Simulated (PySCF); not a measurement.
# Electron correlation in At⁺ (astatine, charge +1)

[Xe] 4f14 5d10 6s1 6p5, 6s spin antiparallel (an excited configuration). All numbers are calculated (PySCF 2.14, scalar relativity by spin-free X2C-1e, in aug-cc-pwCVTZ-DK3 (11s10p8d5f1g, 125 functions)). Frozen: [Kr] 4d10 4f14; 24 electrons correlated.

MP2 pair energies summed by pair of shells (mhartree):

```
 pair   energy  share (%)
5d-5d  -286.87       34.7
5d-6p  -165.27       20.0
5p-5d  -108.42       13.1
6p-6p  -101.81       12.3
5d-6s   -36.73        4.4
6s-6p   -34.74        4.2
5p-5p   -30.71        3.7
5s-5d   -21.02        2.5
5p-6p   -15.35        1.9
5s-5p   -14.38        1.7
5p-6s    -5.95        0.7
5s-5s    -2.69        0.3
5s-6p    -1.66        0.2
5s-6s    -0.67        0.1
```

Total MP2 correlation energy: -826.29 mhartree.

Same-spin part -276.26 and opposite-spin part -550.03 mhartree; SCS-MP2 scales them by 1/3 and 6/5 to -752.12 mhartree.
